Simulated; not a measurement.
One start relaxed at several levels (unnamed code in def2-TZVP; the program runs unrestricted): VH2, multiplicity 2.

```xyz
3

V     -0.0409     0.0275    -0.3564
H      1.7917    -0.0455     0.2174
H     -1.7508     0.0180     0.1390
```
Charge 0, spin multiplicity 2.

Bonds are judged by distance (1.2 times the sum of covalent radii, 1.32 for bridging hydrogen, 1.5 where pieces are held stiffly; atoms across a flat four-ring of two O, N, S or halogen bridges, and doubly bridged s-block atoms, are not joined).

The multiplicity alone is fixed; the levels may sit in different spatial states. CCSD(T) was run as well and is left out as doubtful (T1 = 0.069).

| level | first stationary point | lowering from it (kcal/mol) | final structure | point group | V–H bonds (Å) | lowest mode (cm⁻¹) | rough cost (core-s, shared machine) |
|---|---|---|---|---|---|---|---|
| PBE | minimum | 0.0 | same bonds, bent, 114° | C2v | 1.674 | 585 | 300 |
| r2SCAN | minimum | 0.0 | same bonds, bent, 117° | C2v | 1.673 to 1.674 | 597 | 500 |
| B3LYP (VWN5) | minimum | 0.0 | same bonds, bent, 116° | C2v | 1.685 | 606 | 200 |
| PBE0 | minimum | 0.0 | ___ | C2v | ___ | ___ | 300 |

Task: Estimate the withheld PBE0 entries.

Result: 
- PBE0, final structure: same bonds, bent, 120°
- PBE0, V–H bonds (Å): 1.693
- PBE0, lowest mode (cm⁻¹): 569

PBE: At this level the state lies 18.0 kcal/mol above the end found at multiplicity 4.
PBE: <S²> is 1.69 against 0.75 for a pure state, so the energy is that of a mixture of spin states.
r2SCAN: At this level the state lies 21.7 kcal/mol above the end found at multiplicity 4.
r2SCAN, PBE0: <S²> is 1.75 against 0.75 for a pure state, so the energy is that of a mixture of spin states.
B3LYP (VWN5): At this level the state lies 18.4 kcal/mol above the end found at multiplicity 4.
B3LYP (VWN5): <S²> is 1.67 against 0.75 for a pure state, so the energy is that of a mixture of spin states.
PBE0: At this level the state lies 21.0 kcal/mol above the end found at multiplicity 4.
